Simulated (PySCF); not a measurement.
## Telling isomers of CH$_{12}$OSi$_{5}$ apart by NMR

Theoretical values (PySCF): shieldings: GIAO PBE0/pcSseg-1, geometry from GFN2-xTB. No relativistic terms, one computed conformer, no solvent model, rapidly exchanging positions averaged.

Scale: TMS for 1H (σ = 31.72 ppm), 13C (σ = 186.93 ppm) (reference shieldings calculated alike). Where no couplings were computed, multiplicities follow the n + 1 count of equivalent neighbours, and m marks all less simple cases (inequivalent or close neighbours, rings, F or P nearby). Shifts are as computed. Against solution values, carbons near 30 ppm lie about +3 ppm off and those near 130 ppm about +5 ppm. Of 1211 compounds with measured shifts, 218 miss one by over three times the rms of a fit or turn the order of signals round; such compounds aren't used in these exercises.

(1) Tabulate the signals of `[SiH3]OC[SiH]1[SiH2][SiH2][SiH2]1`, `C[Si@H]1[SiH2]O[SiH2][SiH2][SiH2]1`, `C[SiH]1[SiH2][SiH2]O[SiH2][SiH2]1` and their relative energies.

(2) What is the quickest way to tell C[Si@H]1[SiH2]O[SiH2][SiH2][SiH2]1 from C[SiH]1[SiH2][SiH2]O[SiH2][SiH2]1?

(3) What is the quickest way to tell [SiH3]OC[SiH]1[SiH2][SiH2][SiH2]1 from C[SiH]1[SiH2][SiH2]O[SiH2][SiH2]1?

(4) What is the quickest way to tell [SiH3]OC[SiH]1[SiH2][SiH2][SiH2]1 from C[Si@H]1[SiH2]O[SiH2][SiH2][SiH2]1?

## Answers

(1) 
```tsv
SMILES	carbon types	δC	δH	E rel. (kcal/mol)
[SiH3]OC[SiH]1[SiH2][SiH2][SiH2]1	1×CH2	60.6	4.87 (s, 3H), 4.86 (m, 1H), 4.28 (m, 2H), 4.28 (m, 2H), 4.19 (m, 1H), 4.16 (m, 1H), 3.99 (d, 2H)	52.4
C[Si@H]1[SiH2]O[SiH2][SiH2][SiH2]1	1×CH3	-7.9	5.75 (m, 1H), 5.71 (m, 1H), 5.67 (m, 1H), 5.66 (m, 1H), 4.06 (m, 1H), 3.84 (m, 1H), 3.66 (m, 1H), 3.29 (m, 1H), 3.26 (m, 1H), 0.13 (d, 3H)	1.8
C[SiH]1[SiH2][SiH2]O[SiH2][SiH2]1	1×CH3	-4.3	5.75 (m, 2H), 5.74 (m, 2H), 4.48 (m, 1H), 3.50 (m, 2H), 3.11 (m, 2H), 0.49 (d, 3H)	0.0
```

Energies are electronic energies at PBE0/pcSseg-1 on these geometries, without zero-point or thermal terms, each for the one conformer computed, which needn't be the lowest.

(2) Both give the same number of carbon signals, with the same numbers of each carbon type, so the positions decide. The first has a methyl carbon bonded to Si (CH3) at -7.9 ppm, the second a methyl carbon bonded to Si (CH3) at -4.3 ppm.

(3) Both give the same number of carbon signals, but DEPT or the intensities differ. The first has an sp3 CH2 bonded to O and Si at 60.6 ppm, the second a methyl carbon bonded to Si (CH3) at -4.3 ppm. In the proton spectra the most deshielded non-exchanging signals are 4.87 (s, 3H) and 5.75 (m, 2H).

(4) Both give the same number of carbon signals, but DEPT or the intensities differ. The first has an sp3 CH2 bonded to O and Si at 60.6 ppm, the second a methyl carbon bonded to Si (CH3) at -7.9 ppm. In the proton spectra the most deshielded non-exchanging signals are 4.87 (s, 3H) and 5.75 (m, 1H).

Run times: 3 timed runs behind this (PBE0/pcSseg-1 NMR shielding; inputs of 19 atoms) took 45 to 46 s of wall time each, on one thread of Arm Neoverse V1. The hosts were shared, so the times are rough.
